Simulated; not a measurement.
`C=C(Cl)[SiH2][AlH2]` + `NC[SeH]` → `NC[SiH2][AlH2]` + `C=C(Cl)[SeH]`  (redistribution)

Program: an electronic-structure code. Geometries: PBE0-D4/def2-TZVP. ΔE: electronic, gas phase. CCSD(T)/CBS adds triple-zeta CCSD(T) − MP2 to the extrapolated MP2 energy (def2 sets, frozen cores). For Se outer-core shells are correlated without core-valence functions, which leaves a few kJ/mol of doubt a bond. Scalar relativity is left out up to krypton. One conformer a species, not always the lowest. Close contacts that the SMILES don't draw, and that count in the energies: Al···Cl 2.59 Å in `C=C(Cl)[SiH2][AlH2]`.

`C=C(Cl)[SiH2][AlH2]`:

```xyz
11

C    -1.010    0.904   -1.697
C    -0.605    0.421   -0.536
Cl   -1.523   -0.954    0.161
Si    0.889    0.708    0.602
Al    0.685   -1.630    1.331
H    -1.864    0.521   -2.243
H    -0.456    1.728   -2.134
H     1.979    1.295   -0.226
H     0.470    1.746    1.589
H     0.214   -1.982    2.804
H     1.221   -2.756    0.348
```

`NC[SeH]`:

Z-matrix (Å, degrees):
```
C
Se 1 1.960
N 1 1.440 2 112.2
H 1 1.091 2 104.7 3 -118.3
H 1 1.095 2 105.8 3 127.9
H 2 1.469 1 95.0 3 -92.8
H 3 1.012 1 111.3 2 65.6
H 3 1.014 1 110.6 2 -174.1
```

`NC[SiH2][AlH2]`:

Cartesian coordinates in Å:
```
N 0.180 1.233 1.927
C 0.040 0.030 1.118
Si 0.179 0.419 -0.730
Al -0.109 -1.551 -2.172
H 0.058 1.030 2.911
H -0.518 1.922 1.675
H 0.857 -0.658 1.364
H -0.892 -0.535 1.286
H 1.488 1.082 -1.005
H -0.874 1.432 -1.064
H -0.017 -1.413 -3.753
H -0.392 -2.992 -1.557
```

`C=C(Cl)[SeH]`:

Cartesian coordinates in Å:
```
C 0.765 -0.038 0.903
C -0.066 0.238 -0.091
Cl -0.924 1.733 -0.156
Se -0.280 -0.932 -1.575
H 1.262 -0.998 0.949
H 0.964 0.687 1.682
H -1.722 -0.689 -1.712
```

```csv
species,HF/CBS(def2) energy (Eh)
`C=C(Cl)[SiH2][AlH2]`,-1069.63143
`NC[SeH]`,-2495.15401
`NC[SiH2][AlH2]`,-627.87333
`C=C(Cl)[SeH]`,-2936.90176
```

(1) Work out ΔE.

Largest T1 diagnostic among the species: 0.012.

Answers

(1) ΔE = (-627.87333) + (-2936.90176) − (-1069.63143) − (-2495.15401) = 0.01035 Eh = +0.28 eV. CCSD(T)/CBS gives +0.38 eV.

The D4 term adds +0.05 eV with B3LYP and +0.03 eV with PBE0; it sums over pairs of atoms, weighted by their polarisabilities, and B3LYP, whose exchange is more repulsive, gets the larger term. In def2-TZVPP, CCSD(T) changes the Hartree–Fock value by +0.09 eV (the triples alone add +0.03 eV) and MP2 changes it by +0.08 eV.

B3LYP here is the variant with VWN-RPA as its local correlation; programs differ in this.

Wall-clock times of runs on species here (7 to 12 atoms): PBE0-D4/def2-TZVPP single point (4 runs), 2.1 to 4.2 s each on 2 to 4 threads; PBE0-D4/def2-TZVP relaxation (4 runs), 27 s to 1.8 min each on 2 to 4 threads; CCSD(T)/def2-TZVPP single point (4 runs), 70 s to 2.2 min each on 2 to 4 threads; PBE0-D4/def2-TZVP vibrational analysis (2 runs), 1.9 to 2.5 min each on 2 threads. They ran on Arm Neoverse V1 or Arm Neoverse V2. The hosts were shared, so the times are rough. The program was a development build.
